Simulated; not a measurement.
Rh2+, 43 electrons, occupied as [Kr] 4d7. Calculated with a radial shooting solver on a logarithmic mesh with Libxc functionals: Dirac Kohn-Sham, LDA (Slater exchange, Perdew-Zunger correlation), spin-unpolarised, spherical densities, point nucleus; open shells are shared between the two j in proportion to 2j + 1.

Unscreened Slater integrals over Kohn-Sham orbitals (cm^-1). Large and small components are both included. Empty in this configuration: 5s1/2.

F0(4d5/2,4d5/2): 137100
F2(4d5/2,4d5/2): 67934
F4(4d5/2,4d5/2): 44212
F0(4d5/2,4d3/2): 137860
F2(4d5/2,4d3/2): 68312
G2(4d5/2,4d3/2): 68282
G4(4d5/2,4d3/2): 44446
F0(4d5/2,4p3/2): 155200
F2(4d5/2,4p3/2): 75603
G1(4d5/2,4p3/2): 94702
G3(4d5/2,4p3/2): 57639
F0(4d5/2,4p1/2): 156760
G3(4d5/2,4p1/2): 57005
F0(4d5/2,5s1/2): 89691
G2(4d5/2,5s1/2): 17170
F0(4d3/2,4d3/2): 138640
F2(4d3/2,4d3/2): 68707
F0(4d3/2,4p3/2): 156310
F2(4d3/2,4p3/2): 76426
G1(4d3/2,4p3/2): 95994
G3(4d3/2,4p3/2): 58450
F0(4d3/2,4p1/2): 157910
G1(4d3/2,4p1/2): 95160
F0(4d3/2,5s1/2): 89869
G2(4d3/2,5s1/2): 16732
F0(4p3/2,4p3/2): 182260
F2(4p3/2,4p3/2): 95334
F0(4p3/2,4p1/2): 184830
G2(4p3/2,4p1/2): 96436
F0(4p3/2,5s1/2): 93545
G1(4p3/2,5s1/2): 6805.1
F0(4p1/2,4p1/2): 187550
F0(4p1/2,5s1/2): 93845
G1(4p1/2,5s1/2): 6463.4
F0(5s1/2,5s1/2): 74996

Run time: the calculation behind this took 0.13 s on one thread (processor not recorded).
